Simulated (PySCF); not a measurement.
**Structure elucidation problem**

An unknown has the formula C9H9PSi. Its calculated NMR data are:

1H NMR (500 MHz, computed): δ 10.08 (m, 1H), 9.36 (m, 1H), 8.31 (d, 1H), 8.13 (m, 1H), 8.00 (m, 1H), 8.00 (m, 1H), 4.97 (s, 3H).

13C{1H} NMR (computed): δ 176.5, 165.1, 143.9, 139.9, 138.1, 136.5, 135.9, 132.9, 132.6.

Theory: geometry from GFN2-xTB, PBE0/pcSseg-1 with gauge-including orbitals, in PySCF 2.14.0 with density-fitted response routines (non-relativistic, rapidly exchanging positions averaged, no solvent, a single conformation).

δ = σ(ref) − σ, references computed at the same level: 1H, 13C against TMS.

Choose the structure that fits.
A. [SiH3]c1cpcc2ccccc12
B. [SiH3]c1cpc2ccccc2c1
C. [SiH3]c1ccpc2ccccc12

## Answers

A. 

- 9 carbon signals for 9 carbons: no two carbons are equivalent.
- Carbon types of the structure: 3 × C, 6 × CH, leaving 3 H on heteroatoms.
- δC 176.5, 165.1, 136.5, 135.9, 132.9, 132.6: aromatic CH.
- δC 143.9: substituted aromatic carbon.
- δC 139.9, 138.1: ring-fusion aromatic carbon.
- δH 10.08, 9.36, 8.31, 8.13, 8.00, 8.00: hydrogen on an aromatic CH; the ring current deshields protons in the ring plane.
- δH 4.97: hydrogen on a silicon bonded to C.

The others: [SiH3]c1ccpc2ccccc12 has carbons computed at 168.8, 159.7, 143.9, 142.2, 142.0, 138.2, 137.7, 134.3, 129.3; [SiH3]c1cpc2ccccc2c1 has carbons computed at 175.8, 160.5, 144.7, 140.5, 138.3, 137.3, 136.2, 134.5, 130.3.

Splittings by 31P in the carbon and heteronuclear signals aren't shown, as no couplings were computed. Shifts are as computed. Against solution values, carbons near 30 ppm lie about +3 ppm off and those near 130 ppm about +5 ppm. Of 1211 compounds with measured shifts, 218 miss one by over three times the rms of a fit or turn the order of signals round; such compounds aren't used in these exercises. Multiplicities follow the n + 1 count of equivalent neighbours, as no J values were calculated; m marks all less simple cases, F and P coupling included.

Timing: 3 timed runs behind this (PBE0/pcSseg-1 NMR shielding; inputs of 20 atoms) took 55 s to 2.5 min of wall time each, on one thread of Arm Neoverse V2 (where recorded). Some hosts were shared with other jobs.
